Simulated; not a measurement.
Results of a calculation; reference values are marked as such.
These are the eigenvalues of the occupied orbitals of an atom or ion with whole-number occupations (eV). Code: a radial shooting solver on a logarithmic mesh with Libxc functionals. Model: scalar-relativistic Kohn-Sham, SCAN, spin-polarised, spherical densities, finite nucleus; meta-GGA in the generalised Kohn-Sham scheme; Fermi nuclear charge, rms radius of each element as measured or else 0.836 A^(1/3) + 0.57 fm.

orbital  eigenvalue
1s up     -112576.9
1s down   -112576.5
2s up     -22984.15
2s down   -22979.25
2p up     -19656.47
2p down   -19651.62
3s up     -7604.301
3s down   -7601.151
3p up     -6664.431
3p down   -6660.695
3d up     -5840.414
3d down   -5834.740
4s up     -3485.930
4s down   -3465.682
4p up     -3141.840
4p down   -3122.162
4d up     -2812.202

Which element is it, and in what charge state? The configuration may be excited. Open shells, if any, are filled with parallel spins first.

Answer. Z = 90, thorium, charge +50: Th50+ in [Kr] 4d4. The list shows which subshells hold electrons but not how many an open one holds; the 1s level, -4137.1 hartree, gives Z - s = 91.0 by -(Z - s)^2/2, which with screening and relativity narrows Z to a few neighbours, and the depths of the outer levels then fix element, charge and occupations together.

Time and hardware: the run behind this took 0.25 s on one thread (processor not recorded).
